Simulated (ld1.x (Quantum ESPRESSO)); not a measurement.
# Scattering properties, TM potential for Pm (Z = 61)

promethium, norm-conserving Troullier–Martins (Kleinman–Bylander form), made with ld1.x (Quantum ESPRESSO) 7.5 (LDA (PZ), scalar-relativistic). Core [Kr] 4d10 4f4, reference 5s2 5p6 5d1 6s2 6p0. Waves: 5s (bound): rc 1.98 bohr; 5p (bound): rc 3.02 bohr; 5d (bound): rc 2.74 bohr. Local part: all-electron potential smoothed inside 2.20 bohr (lloc = -1). Core correction: a·sin(br)/r model core, default radius (core density twice the valence density).

Occupied shells without a wave of their own: 6s. They enter only through the test configuration that unscreens the potential, and ld1.x also counts them in the model core charge.

The phase is arctan(r·u′/u) with u = r·R(r), unwrapped; energies in Ry, scanned from -5 to 5 Ry. A pole is an energy at which the radial function vanishes at the test radius. The pseudo phase is shifted by a multiple of π to meet the all-electron one at the reference energy, and phase errors are pseudo minus all-electron; the curves can meet again beyond the range given. Levels narrower than the energy grid can be missing from the lists of poles.

Q: For each channel, where are the poles, and over which energies does the pseudopotential scatter like the atom?

A:

```csv
channel,radius (bohr),reference energy (Ry),"poles, all-electron","poles, pseudo",unbroken range about the reference energy with phases within 0.05 rad,phase error 1 Ry above the reference energy (rad)
s,3.31,-3.33,"-3.31, 1.58","-3.31, 1.62",below -0.3,+0.000
p,3.31,-1.87,"-1.79, 2.62","-1.79, 2.39",below 0.2,-0.001
d,3.31,-0.22,"0.28, 4.52","0.28, 4.36",below 1.8,-0.002
```

ld1.x takes every shell without a wave as core, so the model core holds the 6s electrons as well and exchange and correlation see them twice. This cancels in the reference configuration, but the file is broken for other ones, and its errors say nothing about a proper core correction.

Phases in the s channel:

```csv
E (Ry),all-electron,pseudo
-5.00,1.421,1.421
-4.48,1.409,1.409
-3.96,1.391,1.391
-3.44,1.300,1.300
-2.92,-1.754,-1.754
-2.40,-1.792,-1.792
-1.88,-1.838,-1.838
-1.36,-1.916,-1.914
-0.84,-2.093,-2.087
-0.32,-2.793,-2.752
0.20,-4.182,-4.153
0.72,-4.538,-4.527
1.24,-4.663,-4.656
1.76,-4.735,-4.729
2.28,-4.792,-4.787
2.80,-4.854,-4.849
3.32,-4.947,-4.944
3.84,-5.157,-5.181
4.36,-6.101,-6.484
4.88,-7.358,-7.507
```

Run time: the calculation behind this needed 2.8 s on one thread (processor not recorded).
